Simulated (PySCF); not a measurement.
**Telling isomers of C$_{4}$H$_{12}$N$_{2}$Si apart by NMR**

- NMR shieldings at PBE0/pcSseg-1/GIAO
- geometry from GFN2-xTB
- code: PySCF
- no solvent model, no relativistic terms, one averaged value for each set of equivalent atoms, one computed conformer

Scale: TMS for $^{1}$H and $^{13}$C (reference shieldings calculated alike). Where no couplings were computed, multiplicities follow the n + 1 count of equivalent neighbours, and m marks all less simple cases (inequivalent or close neighbours, rings, F or P nearby). Shifts are as computed. Against solution values, carbons near 30 ppm lie about +3 ppm off and those near 130 ppm about +5 ppm. Of 1211 compounds with measured shifts, 218 miss one by over three times the rms of a fit or turn the order of signals round; such compounds aren't used in these exercises. OH and NH positions are gas-phase values without hydrogen bonding to other molecules.

(1) Tabulate the signals of `CC(C)/C=N\N[SiH3]`, `CC/C(C)=N\N[SiH3]`, `C=CN(C)N(C)[SiH3]` and their relative energies.

(2) What is the quickest way to tell CC(C)/C=N\N[SiH3] from CC/C(C)=N\N[SiH3]?

(3) What is the quickest way to tell CC/C(C)=N\N[SiH3] from C=CN(C)N(C)[SiH3]?

(4) What is the quickest way to tell CC(C)/C=N\N[SiH3] from C=CN(C)N(C)[SiH3]?

Results:

(1) 
```tsv
SMILES	carbon types	δC	δH	E rel. (kcal/mol)
CC(C)/C=N\N[SiH3]	2×CH 2×CH3	146.1, 24.3, 21.9	6.27 (d, 1H), 4.90 (br s, 1H), 4.80 (s, 3H), 2.44 (m, 1H), 1.02 (d, 6H)	3.7
CC/C(C)=N\N[SiH3]	1×C 1×CH2 2×CH3	145.1, 27.9, 23.1, 10.7	4.80 (s, 3H), 4.57 (br s, 1H), 2.06 (q, 2H), 2.01 (s, 3H), 0.99 (t, 3H)	0.0
C=CN(C)N(C)[SiH3]	1×CH 1×CH2 2×CH3	150.4, 85.3, 36.0, 35.8	6.46 (m, 1H), 4.73 (s, 3H), 3.93 (m, 1H), 3.58 (m, 1H), 2.82 (s, 3H), 2.70 (s, 3H)	23.5
```

Energies are electronic energies at PBE0/pcSseg-1 on these geometries, without zero-point or thermal terms, each for the one conformer computed, which needn't be the lowest.

(2) Count the carbon signals: 3 against 4. The first has a C=N carbon (CH) at 146.1 ppm, the second a C=N carbon (C) at 145.1 ppm. In the proton spectra the most deshielded non-exchanging signals are 6.27 (d, 1H) and 4.80 (s, 3H).

(3) Both give the same number of carbon signals, but DEPT or the intensities differ. The first has a C=N carbon (C) at 145.1 ppm, the second an alkene carbon bearing nitrogen (CH) at 150.4 ppm. In the proton spectra the most deshielded non-exchanging signals are 4.80 (s, 3H) and 6.46 (m, 1H).

(4) Count the carbon signals: 3 against 4. The first has an sp3 CH at 24.3 ppm, the second a β carbon of an enol-ether or enamine type C=C (CH2) at 85.3 ppm. Their most deshielded carbons lie at 146.1 and 150.4 ppm.

Time and hardware: 3 timed runs behind this (PBE0/pcSseg-1 NMR shielding; inputs of 19 atoms) took 28 to 97 s of wall time each, on one thread of Arm Neoverse V1 (where recorded). Some hosts were shared, so the times are rough.
